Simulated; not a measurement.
# Molecular dynamics of C2H7AlFO

Input file:

```yaml
crystal:
  periodic: [false, false, false]
  atoms:
    - { symbol: Al, position_ang: [-0.075299, 0.117015, -0.06385] }
    - { symbol: H, position_ang: [-0.270364, 0.95137, 1.63754] }
    - { symbol: C, position_ang: [1.703775, 0.053424, -0.870072] }
    - { symbol: H, position_ang: [1.904057, -1.014672, -1.077613] }
    - { symbol: H, position_ang: [1.64304, 0.535981, -1.861638] }
    - { symbol: C, position_ang: [2.824182, 0.6665, -0.033091] }
    - { symbol: H, position_ang: [3.81111, 0.554864, -0.511761] }
    - { symbol: H, position_ang: [2.667337, 1.744747, 0.13321] }
    - { symbol: H, position_ang: [2.892913, 0.199562, 0.962698] }
    - { symbol: O, position_ang: [-1.355596, -0.809544, -0.703495] }
    - { symbol: H, position_ang: [-2.267701, -0.817811, -0.412033] }
    - { symbol: F, position_ang: [0.050944, -0.079737, 1.860505] }
magnetization:
  spin_polarized: true
  initial_magnetization: 1
basis:
  gaussian: { orbitals: def2-SVP }
hamiltonian:
  xc: pbe0
  dispersion: d4
md:
  timestep: 0.5
  n_steps: 200
  ensemble: nve
  temperature: 100.0
  initial_velocities: maxwell_boltzmann
  seed: 10690
```

Command:

```bash
$ dft run input.yaml --threads 4 --pin off --max-ram 5120MiB --backend cpu --events-out ev --progress --plain --runs-dir out
```

It starts at the highest image of a converged band, a first-order saddle point between two minima.

Output, in part (one step line in 7, the closing report, with atoms numbered from 0):

```
md step     0: t =     0.00 fs  T =   100.0 K  F+E_penalty+E_count = -13531.54718629 eV  E_kin = 0.129260 eV  conserved = -13531.41792629 eV  (29 SCF iters)
md step     7: t =     3.50 fs  T =    74.2 K  F+E_penalty+E_count = -13531.51351656 eV  E_kin = 0.095854 eV  conserved = -13531.41766235 eV  (28 SCF iters)
md step    14: t =     7.00 fs  T =    56.4 K  F+E_penalty+E_count = -13531.49048032 eV  E_kin = 0.072932 eV  conserved = -13531.41754874 eV  (27 SCF iters)
md step    21: t =    10.50 fs  T =    76.5 K  F+E_penalty+E_count = -13531.51659370 eV  E_kin = 0.098882 eV  conserved = -13531.41771195 eV  (28 SCF iters)
md step    28: t =    14.00 fs  T =    78.1 K  F+E_penalty+E_count = -13531.51858821 eV  E_kin = 0.101002 eV  conserved = -13531.41758591 eV  (28 SCF iters)
md step    35: t =    17.50 fs  T =    82.2 K  F+E_penalty+E_count = -13531.52390430 eV  E_kin = 0.106283 eV  conserved = -13531.41762137 eV  (28 SCF iters)
md step    42: t =    21.00 fs  T =   116.8 K  F+E_penalty+E_count = -13531.56886648 eV  E_kin = 0.151035 eV  conserved = -13531.41783155 eV  (30 SCF iters)
md step    49: t =    24.50 fs  T =   133.7 K  F+E_penalty+E_count = -13531.59051538 eV  E_kin = 0.172767 eV  conserved = -13531.41774823 eV  (28 SCF iters)
md step    56: t =    28.00 fs  T =   127.6 K  F+E_penalty+E_count = -13531.58259925 eV  E_kin = 0.164942 eV  conserved = -13531.41765764 eV  (27 SCF iters)
md step    63: t =    31.50 fs  T =   136.9 K  F+E_penalty+E_count = -13531.59459521 eV  E_kin = 0.176931 eV  conserved = -13531.41766409 eV  (27 SCF iters)
md step    70: t =    35.00 fs  T =   140.0 K  F+E_penalty+E_count = -13531.59857556 eV  E_kin = 0.180956 eV  conserved = -13531.41761938 eV  (28 SCF iters)
md step    77: t =    38.50 fs  T =   119.9 K  F+E_penalty+E_count = -13531.57263117 eV  E_kin = 0.154949 eV  conserved = -13531.41768247 eV  (26 SCF iters)
md step    84: t =    42.00 fs  T =   110.0 K  F+E_penalty+E_count = -13531.55988299 eV  E_kin = 0.142211 eV  conserved = -13531.41767179 eV  (28 SCF iters)
md step    91: t =    45.50 fs  T =   133.3 K  F+E_penalty+E_count = -13531.59010279 eV  E_kin = 0.172366 eV  conserved = -13531.41773630 eV  (28 SCF iters)
md step    98: t =    49.00 fs  T =   146.3 K  F+E_penalty+E_count = -13531.60691368 eV  E_kin = 0.189113 eV  conserved = -13531.41780036 eV  (27 SCF iters)
md step   105: t =    52.50 fs  T =   136.9 K  F+E_penalty+E_count = -13531.59446304 eV  E_kin = 0.176908 eV  conserved = -13531.41755500 eV  (28 SCF iters)
md step   112: t =    56.00 fs  T =   152.3 K  F+E_penalty+E_count = -13531.61453127 eV  E_kin = 0.196924 eV  conserved = -13531.41760706 eV  (27 SCF iters)
md step   119: t =    59.50 fs  T =   156.3 K  F+E_penalty+E_count = -13531.61980341 eV  E_kin = 0.202018 eV  conserved = -13531.41778587 eV  (26 SCF iters)
md step   126: t =    63.00 fs  T =   128.7 K  F+E_penalty+E_count = -13531.58405229 eV  E_kin = 0.166389 eV  conserved = -13531.41766365 eV  (27 SCF iters)
md step   133: t =    66.50 fs  T =   122.2 K  F+E_penalty+E_count = -13531.57566021 eV  E_kin = 0.157923 eV  conserved = -13531.41773754 eV  (26 SCF iters)
md step   140: t =    70.00 fs  T =   124.7 K  F+E_penalty+E_count = -13531.57892491 eV  E_kin = 0.161142 eV  conserved = -13531.41778243 eV  (27 SCF iters)
md step   147: t =    73.50 fs  T =   113.5 K  F+E_penalty+E_count = -13531.56426582 eV  E_kin = 0.146721 eV  conserved = -13531.41754443 eV  (26 SCF iters)
md step   154: t =    77.00 fs  T =   124.5 K  F+E_penalty+E_count = -13531.57850923 eV  E_kin = 0.160892 eV  conserved = -13531.41761727 eV  (31 SCF iters)
md step   161: t =    80.50 fs  T =   144.7 K  F+E_penalty+E_count = -13531.60481679 eV  E_kin = 0.187083 eV  conserved = -13531.41773401 eV  (27 SCF iters)
md step   168: t =    84.00 fs  T =   143.7 K  F+E_penalty+E_count = -13531.60336524 eV  E_kin = 0.185685 eV  conserved = -13531.41768036 eV  (27 SCF iters)
md step   175: t =    87.50 fs  T =   140.3 K  F+E_penalty+E_count = -13531.59908982 eV  E_kin = 0.181292 eV  conserved = -13531.41779800 eV  (28 SCF iters)
md step   182: t =    91.00 fs  T =   132.0 K  F+E_penalty+E_count = -13531.58837676 eV  E_kin = 0.170624 eV  conserved = -13531.41775252 eV  (27 SCF iters)
md step   189: t =    94.50 fs  T =   114.9 K  F+E_penalty+E_count = -13531.56617431 eV  E_kin = 0.148563 eV  conserved = -13531.41761122 eV  (26 SCF iters)
md step   196: t =    98.00 fs  T =   107.3 K  F+E_penalty+E_count = -13531.55638099 eV  E_kin = 0.138728 eV  conserved = -13531.41765281 eV  (27 SCF iters)
md step   200: t =   100.00 fs  T =   105.1 K  F+E_penalty+E_count = -13531.55350532 eV  E_kin = 0.135822 eV  conserved = -13531.41768380 eV  (31 SCF iters)
Total energy: -13531.55353783 eV, -497.2754204987 hartree
Atom 0 at    -0.239497     0.397778    -0.415365 Å, force     0.395858    -0.440984     0.427263 eV/Å
Atom 1 at     0.034734     0.630760     2.525078 Å, force     0.084165    -0.209170    -0.040703 eV/Å
Atom 2 at     1.669389    -0.082353    -0.746094 Å, force     0.312907     0.542617     0.477400 eV/Å
Atom 3 at     1.757865    -1.179926    -0.642603 Å, force    -0.168053     0.110990    -0.053762 eV/Å
Atom 4 at     1.733322     0.173643    -1.808611 Å, force     0.215585    -0.201602    -0.484730 eV/Å
Atom 5 at     2.796415     0.650487     0.005994 Å, force    -0.249719    -0.356378     0.192162 eV/Å
Atom 6 at     3.792804     0.207820    -0.135586 Å, force     0.047822    -0.189547    -0.294227 eV/Å
Atom 7 at     2.887139     1.693518    -0.303398 Å, force    -0.093947     0.348705    -0.071732 eV/Å
Atom 8 at     2.663506     0.644280     1.099127 Å, force    -0.247913     0.006654     0.038723 eV/Å
Atom 9 at    -1.259058    -0.954375    -0.691272 Å, force    -0.185129     0.047046    -0.057491 eV/Å
Atom 10 at    -2.215663    -0.959683    -0.629043 Å, force    -0.002813     0.010611    -0.022588 eV/Å
Atom 11 at     0.227634    -0.210482     2.180841 Å, force    -0.108763     0.331057    -0.110316 eV/Å
Dipole moment:    -0.221442     0.404547     0.332643 e Å
```

The run went to its last step. The conserved energy stayed within 0.037 meV per atom of its start (net change 0.02 meV per atom), so the integration is sound. The kinetic energy rose, since the run started high on the potential surface and went downhill. It ends in pieces (C2H6AlO + FH), so much of that is their flight and rotation, not heat. A run of 0.1 ps of so small a system gives no equilibrium averages.

Between its relaxed ends the band would form H2–F12 and break Al1–H2, Al1–F12. These pairs go: H2–F12 1.10 → 0.93 Å, Al1–H2 1.90 → 2.96 Å, Al1–F12 1.94 → 2.71 Å. In the last frame they stand as after the step (other bonds may differ from the relaxed reactants and products). It ends as C2H6AlO + FH. Pairs count as bonded within 1.25 times the sum of covalent radii (0.12 Å more for H–H).

Last frame:

```xyz
12
Properties=species:S:1:pos:R:3
Al -0.239 0.398 -0.415
H 0.035 0.631 2.525
C 1.669 -0.082 -0.746
H 1.758 -1.180 -0.643
H 1.733 0.174 -1.809
C 2.796 0.650 0.006
H 3.793 0.208 -0.136
H 2.887 1.694 -0.303
H 2.663 0.644 1.099
O -1.259 -0.954 -0.691
H -2.216 -0.960 -0.629
F 0.228 -0.210 2.181
```

Time of the run: 5.9 min on 4 threads of Arm Neoverse V2, on a shared host, peak memory 0.32 GiB.
